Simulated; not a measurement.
Start from `OC(O)C[SiH3]` and change one atom or group to get `OCC(O)O`.

PBE0-D4/def2-TZVP geometries, multiplicity 1. Each molecule was computed in one conformer, which needn't be the lowest.

| property | `OC(O)C[SiH3]` |
| --- | --- |
| HOMO energy (ωB97M-V/def2-TZVPP) / eV | -10.68 |
| size of the dipole moment (ωB97M-V/def2-TZVPP) / D | 0.54 |
| LUMO energy (B3LYP/def2-TZVPP) / eV | 0.36 |
| HOMO–LUMO gap (PBE0/def2-TZVPP) / eV | 8.90 |
| LUMO energy (PBE0/def2-TZVPP) / eV | 0.65 |
| size of the dipole moment (PBE/def2-TZVPP) / D | 0.57 |

(1) Give the same properties after the change, and the shifts. (Best estimate.)

Answers

(1) Computed: 
| property | `OCC(O)O` | shift |
| --- | --- | --- |
| HOMO energy (ωB97M-V/def2-TZVPP) / eV | -10.51 | 0.17 |
| size of the dipole moment (ωB97M-V/def2-TZVPP) / D | 1.05 | 0.51 |
| LUMO energy (B3LYP/def2-TZVPP) / eV | 0.46 | 0.10 |
| HOMO–LUMO gap (PBE0/def2-TZVPP) / eV | 8.91 | 0.01 |
| LUMO energy (PBE0/def2-TZVPP) / eV | 0.85 | 0.20 |
| size of the dipole moment (PBE/def2-TZVPP) / D | 0.99 | 0.42 |

Dipoles are sizes alone; their direction can turn.

B3LYP here is the variant with VWN-RPA as its local correlation; programs differ in this.

Positive LUMOs are unbound, so they and the gaps depend on the basis.

Wall times of runs on species here (11 to 13 atoms): PBE0-D4/def2-TZVPP single point (2 runs), 2.4 to 5.5 s each; B97M-V/def2-TZVPP single point, 12 s; PBE0-D4/def2-TZVP relaxation (2 runs), 22 to 31 s each; PBE0-D4/def2-TZVP vibrational analysis, 3.5 min. They ran on 4 threads of Arm Neoverse V1 (where recorded). Some hosts were shared, and the program was a development build.
